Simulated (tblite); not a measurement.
C3H13NSi4.
Atom-mapped SMILES: `[CH3:1][CH2:2][Si@@H:3]([SiH3:4])[SiH2:5][SiH2:6][C:7]#[N:8]` (hydrogens: H9, H10, H11 on C1; H12, H13 on C2; H14 on Si3; H15, H16, H17 on Si4; H18, H19 on Si5; H20, H21 on Si6)

The geometry is computed with GFN2-xTB (gas phase).

Some entries are withheld. Bonds in one row agree within 0.01 Å.

| coordinate | value |
| --- | --- |
| C1–C2 | 1.523 Å |
| C2–Si3 | 1.915 Å |
| Si3–Si4 | ? |
| Si3–Si5 | ? |
| Si5–Si6 | 2.325 Å |
| Si6–C7 | ? |
| C7≡N8 | ? |
| C1–H9, C1–H10, C1–H11 | 1.089 Å |
| C2–H12 | 1.091 Å |
| C2–H13 | 1.092 Å |
| Si3–H14 | 1.483 Å |
| Si4–H15, Si4–H16, Si4–H17 | 1.464 Å |
| Si5–H18 | 1.474 Å |
| Si5–H19 | 1.474 Å |
| Si6–H20 | 1.467 Å |
| Si6–H21 | 1.469 Å |
| C1–C2–Si3 | ? |
| C2–Si3–Si4 | 109.9° |
| C2–Si3–Si5 | ? |
| Si4–Si3–Si5 | ? |
| Si3–Si5–Si6 | 115.7° |
| Si5–Si6–C7 | 106.2° |
| Si6–C7–N8 | 176.7° |

Fill in the missing values.

- Si3–Si4 = 2.322 Å, drawn single (SiH silicon to SiH3 silicon); 0.10 Å above the sum of covalent radii, 2.22 Å.
- Si3–Si5 = 2.339 Å, drawn single (SiH silicon to SiH2 silicon); 0.12 Å above the sum of covalent radii, 2.22 Å.
- Si6–C7 = 1.867 Å, drawn single (SiH2 silicon to cyano carbon); 0.07 Å above the sum of covalent radii, 1.80 Å.
- C7≡N8 = 1.147 Å, drawn triple (cyano carbon to cyano nitrogen); 0.25 Å below the sum of covalent radii, 1.40 Å.
- C1–C2–Si3 = 113.5°, at the sp3 carbon bound to silicon; the outer atoms are 2.882 Å apart.
- C2–Si3–Si5 = 107.6°, at the SiH silicon; the outer atoms are 3.442 Å apart.
- Si4–Si3–Si5 = 114.9°, at the SiH silicon; the outer atoms are 3.929 Å apart.

Radii are Cordero's, carbon taken as 0.76, 0.73 or 0.69 Å for four, three, and two or fewer neighbours.

Its GFN2-xTB frequencies are all real (lowest 18 cm⁻¹). The numbers are those of one conformer (C1–C2–Si3–Si4 -179°, C2–Si3–Si5–Si6 -39°, Si3–Si5–Si6–C7 -25°). 3 starts were optimised and ended at 0.00, 0.64 and 1.29 kcal/mol (GFN2-xTB); the lowest of these is shown.

The run took 2.9 s on one thread, Arm Neoverse V2 (aarch64), no GPU, on a shared host. These figures are those of the optimisation.
